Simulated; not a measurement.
Reactions of C$_{2}$H$_{5}$BO$_{2}$ (`CB(O)C=O`).

Isolated molecules relaxed with PBE0-D4/def2-TZVP; ΔE leaves out vibrations. CCSD(T)/CBS is the MP2 limit (def2-TZVPP, def2-QZVPP) plus CCSD(T) − MP2 in def2-TZVPP, frozen cores. This one scheme is used for every species. DFT in def2-TZVPP. Each species was taken in one conformer, which may not be the lowest. Close contacts that the SMILES don't draw, and that count in the energies: O···B 1.73 Å in `BC(=O)CO`.

| reaction | CCSD(T)/CBS(def2) (kcal/mol) |
| --- | --- |
| `CB(O)C=O` → `CBOC=O` | 1.9 |
| `CB(O)C=O` → `BOC1CO1` | 46.7 |
| `CB(O)C=O` → `OC1(O)BC1` | 78.2 |
| `CB(O)C=O` + `N[SiH3]` → `O=CN[SiH3]` + `CBO` | -9.5 |
| `CB(O)C=O` → `BC(=O)CO` | ? |
| `CB(O)C=O` + H₂ → `CBO` + `C=O` | -2.3 |
| `CB(O)C=O` + H₂ → `CBC=O` + H₂O | 32.4 |
| `CB(O)C=O` + `OC1CC1` → `O=CC1(O)CC1` + `CBO` | ? |
| `CB(O)C=O` + H–F → `CB(F)C=O` + H₂O | ? |
| `CB(O)C=O` + NH₃ → `CB(N)O` + `C=O` | -23.0 |

(1) Fill in the missing values. (An estimate is asked.)

Largest T1 diagnostic: 0.016, for `CBC=O`.

Answers

(1) The program gave: `CB(O)C=O` → `BC(=O)CO`: +59.6 kcal/mol; `CB(O)C=O` + `OC1CC1` → `O=CC1(O)CC1` + `CBO`: -3.5 kcal/mol; `CB(O)C=O` + H–F → `CB(F)C=O` + H₂O: +4.3 kcal/mol.

Wall-clock times of runs on species here (2 to 12 atoms): PBE0-D4/def2-TZVPP single point (18 runs), 0.05 to 7 s each; PBE0-D4/def2-TZVP vibrational analysis (17 runs), 0.15 s to 5.1 min each. They ran on 2 to 4 threads of various AMD EPYC, Arm Neoverse and Intel Xeon processors (where recorded). Some hosts were shared, and the program was a development build.
